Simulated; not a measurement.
Basis sets compared for Cu(PH3)(vinyl) (C2H6CuP). The state is a singlet with charge 0. Geometry r2SCAN-D4/def2-SVP. The program on 4 threads of Arm Neoverse V1 on a shared host; times are rough, and most runs start from earlier orbitals.

```xyz
10

Cu   -0.012   -0.360    0.170
P    -1.419   -1.906   -0.463
H    -2.819   -1.714   -0.301
H    -1.352   -3.203    0.118
H    -1.458   -2.326   -1.823
C     1.206    0.981    0.714
C     1.285    2.215    0.177
H     1.929    0.791    1.528
H     0.631    2.550   -0.641
H     2.010    2.971    0.521
```

Binding counts from free atoms (Cu doublet, P quartet, H doublet, C triplet) in the same basis, without a counterpoise term.

```json
{"level": "PBE-D4/def2-SVP", "functions": "107", "energy (Eh)": "-2060.7412", "HOMO (eV)": "-4.69", "LUMO (eV)": "-1.19", "binding per atom (eV)": "3.49", "wall time": "1.1 s"}
{"level": "PBE0-D4/def2-SVP", "functions": "107", "energy (Eh)": "-2060.7826", "HOMO (eV)": "-5.76", "LUMO (eV)": "-0.31", "binding per atom (eV)": "3.40", "wall time": "1.5 s"}
```

(1) Estimate the rows for PBE-D4/def2-TZVP (with forces), PBE0-D4/def2-TZVP.

## Answers

(1) 
```
                         level  functions  energy (Eh)  HOMO (eV)  LUMO (eV)  binding per atom (eV)  wall time
PBE-D4/def2-TZVP (with forces)        180   -2061.2052      -4.99      -1.61                   3.45      2.4 s
             PBE0-D4/def2-TZVP        180   -2061.2328      -6.03      -0.75                   3.37      2.9 s
```
